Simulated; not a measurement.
Spin states of FHSi (F[SiH]). Each multiplicity (1, 3) was relaxed separately, from its own PBE0/def2-TZVP geometry; that of the singlet:

```xyz
3

F      1.2001    -0.3164    -0.0035
Si    -0.0520     0.6994    -0.0073
H     -1.1481    -0.3829     0.0108
```

Charge 0. Energies are electronic, without zero-point terms. Only these multiplicities were tried. The multiplicity alone is fixed; the spatial state is the one that the search reached.

Problem. Which multiplicity is lowest with frozen-core CCSD(T)/def2-TZVP (unrestricted), and by how much?

Solution. Singlet < triplet. The singlet lies lowest; the triplet follows 38.0 kcal/mol above it.

```json
[
 {"state": "singlet", "ΔE (kcal/mol)": "0.0", "<S²> of the reference": "0.29", "point group": "Cs", "bonding": "same bonds", "Hessian": "minimum"},
 {"state": "triplet", "ΔE (kcal/mol)": "38.0", "<S²> of the reference": "2.01", "point group": "Cs", "bonding": "same bonds", "Hessian": "minimum"}
]
```

- singlet: Bond lengths (Å): F1–Si2 1.613, Si2–H3 1.530; angles (°): F1–Si2–H3 96.9.
- triplet: Distances (Å): F1–Si2 1.608, Si2–H3 1.489; angles (°): F1–Si2–H3 114.2.

singlet: <S²> of the reference determinant is 0.29 against 0.00 for a pure state.
singlet: The T1 diagnostic is 0.066, a warning sign for a single-reference method.
